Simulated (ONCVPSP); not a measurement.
## Er: ONCV pseudisation with LDA (Perdew-Wang 92), scalar-relativistic reference atom.

```
Element                 : Er
Generator               : ONCVPSP 4.0.1
Type                    : optimised norm-conserving Vanderbilt (ONCV)
Functional              : LDA (Perdew-Wang 92)
Relativity              : scalar-relativistic
Frozen core             : [Kr] 4d10
Valence charge          : 22
Reference configuration : 4f12 5s2 5p6 6s2
Partial waves           : 5s+6s: rc 2.05 bohr, ncon 4, nbas 8, qcut 6.8 1/bohr, 2 projectors; 5p: rc 2.35 bohr, ncon 4, nbas 7, qcut 5.4 1/bohr, 3 projectors, debl 3.1 Ha; d scattering state at 0.04 Ha: rc 2.25 bohr, ncon 4, nbas 8, qcut 3.6 1/bohr, 3 projectors, debl 2.4 Ha; 4f: rc 0.95 bohr, ncon 4, nbas 7, qcut 20.5 1/bohr, 2 projectors, debl 2.9 Ha
Local potential         : polynomial inside 0.70 bohr (lpopt 3, dvloc0 3 Ha)
Core correction         : Teter function fitted to the true core (icmod 2), fcfact 0.25
```

In the d channel the program set the typed energies aside and used 0.050, 2.450, 4.850 Ha.

All-electron outer shells of the reference configuration (LDA (PZ), scalar-relativistic, ld1.x):

```
shell  level (eV)  outermost node (bohr)  outermost maximum (bohr)
   5s      -52.01                   0.60                      1.11
   5p      -26.52                   0.65                      1.28
   6s       -3.99                   1.52                      3.30
   4f       -3.35                      –                      0.51
```

What the tests gave:

- Cutoffs needed: 160 Ha and 182 Ha (the cutoffs (Ha) at which the residual kinetic energy of the hardest occupied pseudo-wave falls to 1 and 0.1 mHa per electron)
- Ghost test: ghosts flagged at negative energy: s at -302.8 eV, d at -416.9 eV; GHOST(+) flagged for p at 110.2 eV; a true bound ghost makes a file unfit for plane-wave use
- Configuration tests: tests left out (the all-electron energies of this program are off by 10 to 40 meV for near-neutral 4f atoms)
- rms error of d²Exc/dni dnj: 5.83 mHa without and 2.51 mHa with the model core

Generation and tests took about 5.1 s on one core of a shared server CPU.
